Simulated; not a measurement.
Question: The mean radii <r> (bohr) of the occupied orbitals of an atom or ion are listed with their occupations. Calculated with a radial shooting solver on a logarithmic mesh with Libxc functionals: scalar-relativistic Kohn-Sham, r2SCAN, spin-polarised, spherical densities, finite nucleus; meta-GGA in the generalised Kohn-Sham scheme; Fermi nuclear charge, rms radius of each element as measured or else 0.836 A^(1/3) + 0.57 fm.

| orbital | occ. | <r> |
|---|---|---|
| 1s up | 1 | 0.01554 |
| 1s down | 1 | 0.01554 |
| 2s up | 1 | 0.06538 |
| 2s down | 1 | 0.06538 |
| 2p up | 3 | 0.05969 |
| 2p down | 3 | 0.05968 |
| 3s up | 1 | 0.1675 |
| 3s down | 1 | 0.1674 |
| 3p up | 3 | 0.1694 |
| 3p down | 3 | 0.1694 |
| 3d up | 5 | 0.1535 |
| 3d down | 5 | 0.1535 |
| 4s up | 1 | 0.3453 |
| 4s down | 1 | 0.3455 |
| 4p up | 3 | 0.3600 |
| 4p down | 3 | 0.3603 |
| 4d up | 5 | 0.3609 |
| 4d down | 3 | 0.3612 |

Name the element and its charge. Open shells, if any, are filled with parallel spins first.

Answer: Z = 84, polonium, charge +40: Po40+ in [Kr] 4d8. The 1s radius gives Z: for a bare nucleus <r> = (2 gamma + 1)/(2Z) with gamma = sqrt(1 - (Z/c)^2), 0.01536 bohr for Z = 84, and screening makes it slightly larger (0.01554 here). The occupations add up to 44, and the charge is Z minus that.

The calculation behind this took 0.16 s on one thread (processor not recorded).
